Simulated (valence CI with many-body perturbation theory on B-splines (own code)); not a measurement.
Results of a calculation; reference values are marked as such.
**Energy levels of Es92+**

Level of theory: relativistic CI+MBPT: five valence electrons over a frozen Dirac-Fock core [He], radial functions for each j: 11 s, 11 p, 10 d, 8 f, 5 g, 2 h, with the one-electron correlation potential Σ1, the two-electron term Σ2, the three-electron term Σ3, Breit, model QED; selected CI, second order for the rest, scaled by the run's own slope (own B-spline code, finite nucleus).

The last digits are not significant, and no measured levels were compared; by estimate large intervals hold to a few tenths of a per cent, small ones and those within an open d or f shell to about a per cent. Among the levels kept, up to 7900 cm⁻¹ of a level comes from second order outside the variational space, and about a tenth of that is noise between levels of different J, which matters for small intervals.

Levels 1 to 45 of 149, with energies above the lowest level, (2s^2 2p1/2^2 2p3/2) J=3/2. "Leading %" is the weight of the configuration and term that name the level; weights of strongly mixed levels are sums over their largest components and can fall short. In the jj column 3d3/2^4 stands for four electrons in 3d with j = 3/2.

| No. | Configuration | Term | J | E (eV) | Leading % | Second component | Leading jj |
| --- | --- | --- | --- | --- | --- | --- | --- |
| 1 | 2s2.2p3 | 2P° | 3/2 | 0 | 50 | 28 % 2s2.2p3 2D° | 2s^2 2p1/2^2 2p3/2 (100 %) |
| 2 | 2s2.2p3 | 4S° | 3/2 | 5714 | 56 | 44 % 2s2.2p3 2D° | 2s^2 2p1/2 2p3/2^2 (100 %) |
| 3 | 2s2.2p3 | 2D° | 5/2 | 5733 | 100 |  | 2s^2 2p1/2 2p3/2^2 (100 %) |
| 4 | 2s2.2p3 | 2P° | 1/2 | 5823 | 100 |  | 2s^2 2p1/2 2p3/2^2 (100 %) |
| 5 | 2s.2p4 | 4P | 5/2 | 6279 | 68 | 32 % 2s.2p4 2D | 2s 2p1/2^2 2p3/2^2 (100 %) |
| 6 | 2s.2p4 | 2S | 1/2 | 6443 | 66 | 23 % 2s.2p4 4P | 2s 2p1/2^2 2p3/2^2 (100 %) |
| 7 | 2s.2p4 | 2P | 3/2 | 6445 | 54 | 34 % 2s.2p4 2D | 2s 2p1/2^2 2p3/2^2 (100 %) |
| 8 | 2s2.2p3 | 2P° | 3/2 | 11565 | 50 | 28 % 2s2.2p3 2D° | 2s^2 2p3/2^3 (99 %) |
| 9 | 2s.2p4 | 4P | 3/2 | 12046 | 87 | 9 % 2s.2p4 2D | 2s 2p1/2 2p3/2^3 (100 %) |
| 10 | 2s.2p4 | 2D | 5/2 | 12088 | 68 | 32 % 2s.2p4 4P | 2s 2p1/2 2p3/2^3 (100 %) |
| 11 | 2s.2p4 | 2P | 1/2 | 12206 | 66 | 34 % 2s.2p4 4P | 2s 2p1/2 2p3/2^3 (100 %) |
| 12 | 2s.2p4 | 2D | 3/2 | 12207 | 57 | 42 % 2s.2p4 2P | 2s 2p1/2 2p3/2^3 (100 %) |
| 13 | 2p5 | 2P° | 3/2 | 12830 | 99 |  | 2p1/2^2 2p3/2^3 (99 %) |
| 14 | 2s2.2p2.3s | 4P | 1/2 | 15443 | 45 | 33 % 2s2.2p2.3s 2S | 2s^2 2p1/2^2 3s (100 %) |
| 15 | 2s2.2p2.3p | 2P° | 1/2 | 15614 | 48 | 37 % 2s2.2p2.3p 4D° | 2s^2 2p1/2^2 3p1/2 (100 %) |
| 16 | 2s2.2p2.3p | 2P° | 3/2 | 17316 | 36 | 19 % 2s2.2p2.3p 4D° | 2s^2 2p1/2^2 3p3/2 (100 %) |
| 17 | 2s2.2p2.3d | 2D | 3/2 | 17442 | 44 | 32 % 2s2.2p2.3d 4F | 2s^2 2p1/2^2 3d3/2 (100 %) |
| 18 | 2s2.2p2.3d | 2D | 5/2 | 17831 | 38 | 18 % 2s2.2p2.3d 4D | 2s^2 2p1/2^2 3d5/2 (100 %) |
| 19 | 2s.2p4 | 4P | 1/2 | 17971 | 43 | 34 % 2s.2p4 2S | 2s 2p3/2^4 (100 %) |
| 20 | 2p5 | 2P° | 1/2 | 18601 | 100 |  | 2p1/2 2p3/2^4 (100 %) |
| 21 | 2s2.2p2.3s | 4P | 3/2 | 21196 | 88 | 10 % 2s2.2p2.3s 2P | 2s^2 2p1/2 2p3/2 3s (100 %) |
| 22 | 2s2.2p2.3s | 2P | 1/2 | 21211 | 67 | 33 % 2s2.2p2.3s 4P | 2s^2 2p1/2 2p3/2 3s (100 %) |
| 23 | 2s2.2p2.3s | 2D | 5/2 | 21212 | 66 | 34 % 2s2.2p2.3s 4P | 2s^2 2p1/2 2p3/2 3s (100 %) |
| 24 | 2s2.2p2.3s | 2D | 3/2 | 21224 | 64 | 35 % 2s2.2p2.3s 2P | 2s^2 2p1/2 2p3/2 3s (100 %) |
| 25 | 2s2.2p2.3p | 4P° | 1/2 | 21362 | 50 | 28 % 2s2.2p2.3p 4D° | 2s^2 2p1/2 2p3/2 3p1/2 (100 %) |
| 26 | 2s2.2p2.3p | 4D° | 3/2 | 21367 | 53 | 23 % 2s2.2p2.3p 2D° | 2s^2 2p1/2 2p3/2 3p1/2 (100 %) |
| 27 | 2s2.2p2.3p | 2F° | 5/2 | 21376 | 51 | 30 % 2s2.2p2.3p 2D° | 2s^2 2p1/2 2p3/2 3p1/2 (100 %) |
| 28 | 2s2.2p2.3p | 2P° | 3/2 | 21458 | 43 | 23 % 2s2.2p2.3p 2D° | 2s^2 2p1/2 2p3/2 3p1/2 (99 %) |
| 29 | 2s.2p3.3s | 4P° | 5/2 | 21702 | 50 | 24 % 2s.2p3.3s 6S° | 2s 2p1/2^2 2p3/2 3s (100 %) |
| 30 | 2s.2p3.3s | 2P° | 3/2 | 21749 | 36 | 22 % 2s.2p3.3s 4S° | 2s 2p1/2^2 2p3/2 3s (99 %) |
| 31 | 2s.2p3.3s | 2P° | 1/2 | 21850 | 44 | 29 % 2s.2p3.3s 4D° | 2s 2p1/2^2 2p3/2 3s (100 %) |
| 32 | 2s.2p3.3s | 2P° | 3/2 | 21868 | 40 | 20 % 2s.2p3.3s 4S° | 2s 2p1/2^2 2p3/2 3s (100 %) |
| 33 | 2s.2p3.3p | 2D | 5/2 | 21885 | 27 | 19 % 2s.2p3.3p 4D | 2s 2p1/2^2 2p3/2 3p1/2 (100 %) |
| 34 | 2s.2p3.3p | 4P | 3/2 | 21888 | 30 | 19 % 2s.2p3.3p 6P | 2s 2p1/2^2 2p3/2 3p1/2 (100 %) |
| 35 | 2s.2p3.3p | 2P | 1/2 | 22020 | 37 | 19 % 2s.2p3.3p 4P | 2s 2p1/2^2 2p3/2 3p1/2 (100 %) |
| 36 | 2s.2p3.3p | 2D | 3/2 | 22020 | 36 | 20 % 2s.2p3.3p 4F | 2s 2p1/2^2 2p3/2 3p1/2 (100 %) |
| 37 | 2s2.2p2.4s | 4P | 1/2 | 22638 | 45 | 33 % 2s2.2p2.4s 2S | 2s^2 2p1/2^2 4s (100 %) |
| 38 | 2s2.2p2.4p | 2P° | 1/2 | 22706 | 48 | 37 % 2s2.2p2.4p 4D° | 2s^2 2p1/2^2 4p1/2 (100 %) |
| 39 | 2s2.2p2.3p | 4D° | 5/2 | 23053 | 51 | 36 % 2s2.2p2.3p 4P° | 2s^2 2p1/2 2p3/2 3p3/2 (100 %) |
| 40 | 2s2.2p2.3p | 2P° | 1/2 | 23057 | 38 | 29 % 2s2.2p2.3p 4P° | 2s^2 2p1/2 2p3/2 3p3/2 (100 %) |
| 41 | 2s2.2p2.3p | 2D° | 3/2 | 23062 | 52 | 19 % 2s2.2p2.3p 2P° | 2s^2 2p1/2 2p3/2 3p3/2 (100 %) |
| 42 | 2s2.2p2.3p | 2F° | 7/2 | 23064 | 66 | 34 % 2s2.2p2.3p 4D° | 2s^2 2p1/2 2p3/2 3p3/2 (100 %) |
| 43 | 2s2.2p2.3p | 4S° | 3/2 | 23102 | 35 | 28 % 2s2.2p2.3p 2D° | 2s^2 2p1/2 2p3/2 3p3/2 (100 %) |
| 44 | 2s2.2p2.3p | 2D° | 5/2 | 23109 | 68 | 14 % 2s2.2p2.3p 2F° | 2s^2 2p1/2 2p3/2 3p3/2 (100 %) |
| 45 | 2s2.2p2.3p | 2P° | 1/2 | 23149 | 88 | 8 % 2s2.2p2.3p 4D° | 2s^2 2p1/2 2p3/2 3p3/2 (100 %) |

The ionisation energy to 2s2.2p2 3P_0 of the next ion comes out as 31130 eV (NIST: 31100 ± 400 eV (theoretical)). All 149 levels together are meant to be complete up to 28508 eV.

A run of the calculation behind this took 73 s on one thread of AMD EPYC 9B45 (Zen 5). The host was shared with other jobs, which can slow a run.
